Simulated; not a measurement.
**Worked example: the barrier**

An elementary step of CH10OSi2, closed shell (Si₂H₆O ([SiH3][O][SiH3]) + CH₄ → CH₈OSi₂ ([CH3][SiH2][O][SiH3]) + H₂; bonds formed: Si1–C8, H2–H7; bonds broken: Si1–H2, H7–C8). “Start” is the structure reached by relaxing down from the saddle towards the reactants; PBE0-D4/def2-TZVP structures. The saddle:

Si1  (-0.234, 0.805, 0.181)
H2  (1.082, -0.305, 0.003)
O3  (-0.967, -0.383, 1.054)
Si4  (-0.408, -1.772, 1.744)
H5  (-1.486, 1.523, -0.200)
H6  (0.678, 1.750, 0.861)
H7  (0.842, 0.241, -0.915)
C8  (0.320, 1.085, -1.891)
H9  (0.779, -1.513, 2.600)
H10  (-1.510, -2.311, 2.578)
H11  (-0.047, -2.769, 0.703)
H12  (0.270, 2.173, -1.861)
H13  (-0.545, 0.676, -2.415)
H14  (1.227, 0.799, -2.441)
(Å)

Program: an electronic-structure code. Basis: def2-TZVPP and def2-QZVPP. Cores are frozen in the correlated methods.

Energies in eV:

| quantity | saddle | start |
| --- | --- | --- |
| Hartree–Fock, triple zeta (X = 3) | -18950.74907 | -18954.92188 |
| Hartree–Fock, quadruple zeta (X = 4) | -18951.44233 | -18955.61449 |
| MP2 correlation, X = 3 | -19.75718 | -18.77941 |
| MP2 correlation, X = 4 | -21.15238 | -20.14877 |
| CCSD(T) correlation, X = 3 | -22.05498 | -21.13245 |

(1) Work out the barrier at the basis limit: extrapolate Hartree–Fock as E(X) = E∞ + A exp(−7.88 √X) and the MP2 correlation as E(X) = E∞ + B X^−2.97 (the exponents that Neese and Valeev fitted for def2-TZVPP and QZVPP), then add CCSD(T) − MP2 in triple zeta.

The T1 diagnostic stays at or below 0.012.

Results:

(1) Each step is linear, so take the differences first (saddle − start): Hartree–Fock 4.17281 (X = 3) and 4.17216 (X = 4); MP2 correlation -0.97777 and -1.00361; CCSD(T) correlation -0.92253.
Two points give E∞ = E(4) + w [E(4) − E(3)], with w = 1/(exp(7.88 (2 − √3)) − 1) = 0.1377 for Hartree–Fock and w = 1/((4/3)^2.97 − 1) = 0.7407 for the correlation.
Hartree–Fock: 4.17216 + 0.1377 × (-0.00065) = 4.1721 eV.
MP2 correlation: -1.00361 + 0.7407 × (-0.02584) = -1.0227 eV.
CCSD(T) − MP2: -0.92253 − (-0.97777) = 0.0552 eV.
Sum: 4.1721 + (-1.0227) + 0.0552 = 3.2046 eV, or 73.90 kcal/mol. Plain CCSD(T) in triple zeta gives 3.2503 eV, so the larger basis shifts the result by -0.0457 eV.

Labels in which every atom is bracketed show which atoms are joined, not bond orders.

For scale, one of the runs: CCSD(T)/def2-TZVPP, 286 basis functions, launched by `dft run in.yaml --threads 8 --pin off --events-out ev --progress --plain --max-ram 19148MiB`. The run took 110 s on 8 CPU threads of an Arm Neoverse V1 (shared host), with 8.3 GiB of host memory at its peak.
